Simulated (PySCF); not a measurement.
Someone meant to run B3LYP/cc-pVTZ run with PySCF on HClO (SMILES OCl), singlet, at a GFN2-xTB geometry.

Input for PySCF:
```python
from pyscf import gto, scf, dft

mol = gto.Mole()
mol.atom = '''
    O    -0.00874070    1.09829644    0.01643599
    H    -0.94458229    1.33506531    0.00439258
    Cl    0.05967693   -0.59537863   -0.00799297
'''
mol.basis = 'cc-pvtz'
mol.verbose = 4
mol.spin = 2
mol.build()

mf = dft.UKS(mol)
mf.xc = 'b3lyp'
mf.kernel()
```

Output, abridged:

```
PySCF version 2.14.0

[INPUT] verbose = 4
[INPUT] num. atoms = 3
[INPUT] num. electrons = 26
[INPUT] charge = 0
[INPUT] spin (= nelec alpha-beta = 2S) = 2
[INPUT] symmetry False subgroup None
[INPUT] Mole.unit = angstrom
[INPUT] Symbol           X                Y                Z      unit          X                Y                Z       unit  Magmom
[INPUT]  1 O     -0.008740700000   1.098296440000   0.016435990000 AA   -0.016517529137   2.075479475185   0.031059519686 Bohr   0.0
[INPUT]  2 H     -0.944582290000   1.335065310000   0.004392580000 AA   -1.785001830214   2.522907794308   0.008300773180 Bohr   0.0
[INPUT]  3 Cl     0.059676930000  -0.595378630000  -0.007992970000 AA    0.112773053655  -1.125102551119  -0.015104524222 Bohr   0.0

nuclear repulsion = 50.9724163748702
number of shells = 24
number of NR pGTOs = 117
number of NR cGTOs = 78
basis = cc-pvtz
ecp = {}

******** <class 'pyscf.dft.uks.UKS'> ********
method = UKS
initial guess = minao
damping factor = 0
level_shift factor = 0
DIIS = <class 'pyscf.scf.diis.CDIIS'>
diis_start_cycle = 1
diis_space = 8
diis_damp = 0
SCF conv_tol = 1e-09
SCF conv_tol_grad = None
SCF max_cycles = 50
direct_scf = True
direct_scf_tol = 1e-13
number electrons alpha = 14  beta = 12
XC library pyscf.dft.libxc version 7.1.2
    S. Lehtola, C. Steigemann, M. J. T. Oliveira, and M. A. L. Marques,  SoftwareX 7, 1–5 (2018)
XC functionals = b3lyp
    P. J. Stephens, F. J. Devlin, C. F. Chabalowski, and M. J. Frisch,  J. Phys. Chem. 98, 11623 (1994)
radial grids:
    Treutler-Ahlrichs [JCP 102, 346 (1995); DOI:10.1063/1.469408] (M4) radial grids

becke partition: Becke, JCP 88, 2547 (1988); DOI:10.1063/1.454033
pruning grids: <function nwchem_prune>
grids dens level: 3
symmetrized grids: False
atomic radii adjust function: <function treutler_atomic_radii_adjust>
small_rho_cutoff = 0
Set gradient conv threshold to 3.16228e-05
tot grids = 42776
init E= -536.129079388468

cycle= 1 E= -535.850893658623  delta_E= 0.278  |g|= 0.403  |ddm|= 1.27

cycle= 2 E= -535.615626656765  delta_E= 0.235  |g|= 0.854  |ddm|= 0.648

cycle= 3 E= -535.906874843291  delta_E= -0.291  |g|= 0.088  |ddm|= 0.503

cycle= 4 E= -535.910712883117  delta_E= -0.00384  |g|= 0.0398  |ddm|= 0.105

cycle= 5 E= -535.911451948305  delta_E= -0.000739  |g|= 0.0112  |ddm|= 0.0292

cycle= 6 E= -535.911501251643  delta_E= -4.93e-05  |g|= 0.00496  |ddm|= 0.00903

cycle= 7 E= -535.911512979457  delta_E= -1.17e-05  |g|= 0.00128  |ddm|= 0.00353

cycle= 8 E= -535.911514062925  delta_E= -1.08e-06  |g|= 0.00038  |ddm|= 0.00133

cycle= 9 E= -535.911514177687  delta_E= -1.15e-07  |g|= 9.82e-05  |ddm|= 0.000518

cycle= 10 E= -535.911514185354  delta_E= -7.67e-09  |g|= 2.75e-05  |ddm|= 0.00013

cycle= 11 E= -535.911514186061  delta_E= -7.07e-10  |g|= 9.55e-06  |ddm|= 4.94e-05

Extra cycle  E= -535.91151418598  delta_E= 8.19e-11  |g|= 1.94e-05  |ddm|= 1.72e-05
converged SCF energy = -535.91151418598  <S^2> = 2.0067872  2S+1 = 3.0045214
```

Problem. Diagnose this run.

Solution. The spin was typed as 2, another state of the same parity. The run ends without an error, but with the wrong result: -535.91151 Eh against -536.02514 Eh for the correct input (71.3 kcal/mol). Signs: electrons (alpha, beta) 14, 12 in place of 13, 13; <S^2> 2.01 in place of 0.00. Mend: spin=0.
```diff
 mol.basis = 'cc-pvtz'
-mol.spin = 2
 mol.build()
-mf = dft.UKS(mol)
+mf = dft.RKS(mol)
 mf.xc = 'b3lyp'
```
